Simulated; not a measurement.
Coupled-cluster diagnostics for B3N3.

Geometry of the singlet (PBE0-D4/def2-SVP):

```xyz
6

B     0.888   -0.444    0.398
B    -0.733    0.575    0.401
B    -0.619   -1.086    0.598
N    -0.037   -0.738   -0.718
N     0.734    0.986    0.277
N    -0.233    0.707   -0.956
```

Correlated methods freeze 6 core orbitals. Another isomer (singlet) lies 8.59 eV lower at PBE0-D4/def2-TZVP; other spin states weren't run for this one.

Q: Estimate the CCSD(T) correlation energy, the shares of MP2 and (T), T1 and the reference's ⟨S²⟩ for: charge 0, singlet, own geometry in def2-TZVPP; and the rough time on 4 threads of Arm Neoverse V1 on a shared host.

A: 
```
                          state       basis  correlation (eV)  MP2 share (%)  (T) share (%)     T1  ⟨S²⟩ (pure)  wall time                                    remarks
charge 0, singlet, own geometry  def2-TZVPP           -26.117           94.5            6.8  0.030  0.00 (0.00)       32 s  large T1 (0.030), restricted SCF unstable
```
Customary marks for T1 are 0.02 (closed shells), 0.045 (open shells) and about 0.05 (3d metals). T1 exceeds 0.02 in 1 of 1 rows and 0.045 in 0; the higher it lies, the less the single-reference result can be trusted.
